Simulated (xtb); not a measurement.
C4F5, charge +1, singlet, at a GFN2-xTB geometry (a state made from the parent by changing its charge); GFN-FF in xtb.

Here is a job for xtb.
```
$ xtb mol.xyz --gfnff --chrg 1 --json

# file mol.xyz
9

F      3.08265811    -0.16194009     0.71814733
C      2.27790735    -0.21138593    -0.24955280
F      2.81326654    -0.39316173    -1.37513859
C      0.90833619    -0.07520646    -0.08864941
C     -0.29348677     0.04953460     0.05394729
C     -1.78196693     0.17293999     0.20454533
F     -2.09684857     0.46816293     1.44735152
F     -2.21882379     1.11924697    -0.60657563
F     -2.32077882    -0.98956287    -0.13064493
```

Output, abridged:

```
   ID    Z sym.   atoms
    1    9 F      1, 3, 7-9
    2    6 C      2, 4-6

           -------------------------------------------------
          |                Calculation Setup                |
           -------------------------------------------------

          ==================== Thresholds ====================
          CN  :   150.00000
          rep :   500.00000
          disp:  2500.00000
          HB1 :   250.00000
          HB2 :   450.00000

          Pauling EN used:
          Z : 6  EN :  2.55
          Z : 9  EN :  3.98
          electric field strengths (au): 0.000

           -------------------------------------------------
          |           Force Field Initialization            |
           -------------------------------------------------

          distances ...
          ----------------------------------------
          generating topology and atomic info file ...
          pair mat ...
          computing topology distances matrix with Floyd-Warshall algo ...
          making topology EEQ charges ...
          #fragments for EEQ constrain: 1
          ----------------------------------------
          generating topology and atomic info file ...
          pair mat ...
          computing topology distances matrix with Floyd-Warshall algo ...
          making topology EEQ charges ...
          #fragments for EEQ constrain: 1
          rings ...
          # BATM   22
          # H in HB   0
          doing iterative Hueckel for 1 subsystem(s) ...

  atom   neighbors  erfCN metchar sp-hybrid imet pi  qest     coordinates
    1  F       1    0.99   0.00         0    0    1   0.063    5.825380   -0.306022    1.357102
    2  C       3    2.79   0.00         2    0    1   0.201    4.304621   -0.399462   -0.471586
    3  F       1    0.99   0.00         0    0    1   0.063    5.316303   -0.742968   -2.598635
    4  C       2    1.93   0.00         1    0    1   0.156    1.716507   -0.142120   -0.167523
    5  C       2    1.94   0.00         1    0    1   0.152   -0.554610    0.093607    0.101946
    6  C       4    3.49   0.00         3    0    0   0.200   -3.367429    0.326809    0.386535
    7  F       1    0.99   0.00         0    0    0   0.055   -3.962470    0.884700    2.735098
    8  F       1    0.99   0.00         0    0    0   0.055   -4.192969    2.115070   -1.146262
    9  F       1    0.99   0.00         0    0    0   0.055   -4.385636   -1.870003   -0.246883

          #atoms :   9
          #bonds :   8
          #angl  :   11
          #tors  :   1
          #nmol  :   1
          #optfrag :   1
           -------------------------------------------------
          |                   G F N - F F                   |
          |          A general generic force-field          |
          |                  Version 1.0.3                  |
           -------------------------------------------------
          Number of HB bonds (bound hydrogen)     0
          Number of HB bonds (unbound hydrogen)   0
          Number of XB bonds                      0

         :::::::::::::::::::::::::::::::::::::::::::::::::::::
         ::                     SUMMARY                     ::
         :::::::::::::::::::::::::::::::::::::::::::::::::::::
         :: total energy              -0.024149520580 Eh    ::
         :: gradient norm              0.102557830085 Eh/a0 ::
         ::.................................................::
         :: bond energy               -1.572933691917 Eh    ::
         :: angle energy               0.000932605406 Eh    ::
         :: torsion energy             0.000000007340 Eh    ::
         :: repulsion energy           0.096639775054 Eh    ::
         :: electrostat energy         1.453848953110 Eh    ::
         :: dispersion energy         -0.003257338593 Eh    ::
         :: HB energy                  0.000000000000 Eh    ::
         :: XB energy                  0.000000000000 Eh    ::
         :: bonded atm energy          0.000620169020 Eh    ::
         :: external energy            0.000000000000 Eh    ::
         :: add. restraining           0.000000000000 Eh    ::
         :: total charge               1.000000000000 e     ::
         :::::::::::::::::::::::::::::::::::::::::::::::::::::

           -------------------------------------------------
          |                Property Printout                |
           -------------------------------------------------

molecular dipole:
                 x           y           z       tot (Debye)
 q only:        0.395      -0.022      -0.028       1.009

           -------------------------------------------------
          | TOTAL ENERGY               -0.024149520580 Eh   |
          | GRADIENT NORM               0.102557830085 Eh/α |
           -------------------------------------------------
########################################################################
[WARNING] Runtime exception occurred
-1- gfnff_setup: Could not read topology file.
########################################################################

normal termination of xtb
```
